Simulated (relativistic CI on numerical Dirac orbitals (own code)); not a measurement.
Computed by Dirac-Coulomb-Breit CI, orbitals from a KLI potential per configuration, model QED (radiative potential, 1s self-energy scaled to tabulated hydrogen-like ionisation energies), unscaled Slater integrals (own radial code, finite nucleus).

The strongest absorption lines from the ground level of an ion, among the configurations computed and to levels below about 162 eV (vacuum wavelength in nm, gf): 8.5732 (0.63), 8.5891 (0.22), 8.7932 (0.36), 8.9618 (0.33), 9.0459 (0.17), 9.0719 (0.16), 9.2971 (0.37), 9.4775 (0.2).

Question: Which ion is it?
A. Bk²⁵⁺
B. Bk²¹⁺
C. Md²⁷⁺
D. Bk²³⁺

Answer: D. Bk²³⁺ has 74 electrons and the ground level 5s2 5p6 5d6 3F_4; the strongest line goes to 5s2 5p6 5d5 5f 3I°_5. The pattern of lines fixes the number of electrons, and along that sequence the line energies rise steadily with the charge (about as its square where n changes within one kind of shell, about linearly where n is kept but much faster in heavy ions where fine structure, which grows about as Z⁴, sets the gap, and irregularly where shells cross), which fixes Z. Configurations outside the model, such as inner-shell arrays, can give stronger lines. At this charge energies of transitions that change n are usually good to better than 1 %, and those within a shell (Δn = 0) to a few per cent. Terms inside the open d or f shell come out 10 to 20 % too wide with unscaled integrals.

LS names give the leading component of a level, which can be under half, so a name can repeat, a term be missing and a line seem to break the LS rules.

Run time: the run behind this needed 3.9 s (wall time) on one thread (processor not recorded).
